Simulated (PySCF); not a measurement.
# Spectroscopy problems

No solvent, single conformer, rapidly exchanging positions averaged, non-relativistic. GFN2-xTB structure; shielding tensors at PBE0/pcSseg-1 (GIAO); couplings computed with B3LYP/pcJ-1 (spin–dipole term left out of most H,H and C,H couplings); PySCF 2.14.0 with density-fitted response routines.

Referencing at the same level of theory: TMS for $^{1}$H, $^{13}$C. Multiplet labels drop J under 1 Hz and among equivalent protons, and merge close values. Unscaled 3J(H,H) run several per cent high. Splittings of carbon signals by F and P are missing where no couplings were computed. Where no couplings were computed, multiplicities follow the n + 1 count of equivalent neighbours, and m marks all less simple cases (inequivalent or close neighbours, rings, F or P nearby). One-bond C–F couplings are unscaled and too large by tens of Hz. Acid and N–H amide carbonyl carbons lie up to 10 ppm further downfield in solution (hydrogen bonding). Shifts are as computed. Against solution values, carbons near 30 ppm lie about +3 ppm off and those near 130 ppm about +5 ppm. Of 1211 compounds with measured shifts, 218 miss one by over three times the rms of a fit or turn the order of signals round; such compounds aren't used in these exercises. Groups on amide-type nitrogens are kept apart (slow C–N rotation). OH and NH positions are gas-phase values without hydrogen bonding to other molecules.

Question: C4H5F. $^{1}$H NMR (600 MHz, computed): δ 7.38 (m, 1H), 1.31 (m, 2H), 1.28 (m, 2H). $^{13}$C{$^{1}$H} NMR (computed): δ 151.1 (CH, d, J = 326.0 Hz), 105.3 (C, d, J = 13.5 Hz), 6.1 (CH2, d, J = 5.0 Hz), 5.1 (CH2, d, J = 6.6 Hz). Give a structure.

Answer: SMILES FC=C1CC1. Rings plus π bonds: 2 (1 ring in the answer). 4 carbon signals for 4 carbons: no two carbons are equivalent. Carbon types of the structure: 1 × C, 1 × CH, 2 × CH2, which accounts for all hydrogens. δC 151.1: alkene CH; an sp2 carbon of a C=C bond. δC 105.3: fully substituted alkene carbon; as expected for a trigonal carbon in a double bond. δC 6.1, 5.1: three-membered-ring carbon; carbons of three-membered rings are unusually shielded. δH 1.31, 1.28: hydrogen on a three-membered-ring carbon; cyclopropane-type protons are shielded by the ring.

The shifts were computed for this structure.

Question: C7H9NOSi. $^{1}$H NMR (300 MHz, computed): δ 6.73 (m, 1H), 5.24 (br, 1H), 4.88 (m, 1H), 4.73 (br, 1H), 4.53 (m, 1H), 2.51 (m, 1H), 1.43 (d, 3H). $^{13}$C{$^{1}$H} NMR (computed): δ 158.0, 155.1, 154.9, 95.4, 84.9, 36.1, 19.3. What is it?

Answer: SMILES C1(C#CC(N)=O)=C[SiH2][C@@H]1C. Rings plus π bonds: 5 (1 ring in the answer). 7 carbon signals for 7 carbons: no two carbons are equivalent. Carbon types of the structure: 4 × C, 2 × CH, 1 × CH3, leaving 4 H on heteroatoms. δC 158.0: fully substituted alkene carbon; the olefinic region. δC 155.1: amide carbonyl carbon; lone-pair donation from the attached heteroatom keeps it upfield of a ketone carbonyl. δC 154.9: alkene CH; an sp2 carbon of a C=C bond. δC 95.4, 84.9: alkyne carbon; the triple bond shields along its axis, which puts it between sp3 and sp2 carbons.

The data come from this structure; uniqueness wasn't tested.

Question: C2H5FO2Si. $^{1}$H NMR (500 MHz, computed): δ 7.45 (m, 1H), 7.34 (m, 1H), 4.72 (s, 2H), 2.20 (br s, 1H). $^{13}$C{$^{1}$H} NMR (computed): δ 154.3 (CH), 138.2 (CH). Give a structure.

Answer: SMILES O[SiH2]O/C=C/F. The formula gives 1 degree of unsaturation (no ring in the answer). 2 carbon signals for 2 carbons: no two carbons are equivalent. Carbon types of the structure: 2 × CH, leaving 3 H on heteroatoms. δC 154.3: β carbon of an enol-ether or enamine type C=C. δC 138.2: alkene carbon bearing oxygen; an sp2 carbon further deshielded by the attached heteroatom. δH 7.45: hydrogen on a β carbon of an enol-ether or enamine type C=C; attached to an sp2 carbon and in the plane of the double bond. δH 2.20: hydrogen on an oxygen bonded to Si; exchangeable; this is the value without hydrogen bonding to other molecules.

The shifts were computed for this structure.

Wall time of the runs: B3LYP/pcJ-1 indirect spin-spin coupling (10 atoms), 16 s; PBE0/pcSseg-1 NMR shielding (3 runs, 10 to 19 atoms), 7.2 to 75 s each. They ran on one thread of Arm Neoverse N1 (where recorded). The times give a sense of scale, and aren't a controlled comparison. Some hosts were shared with other jobs.
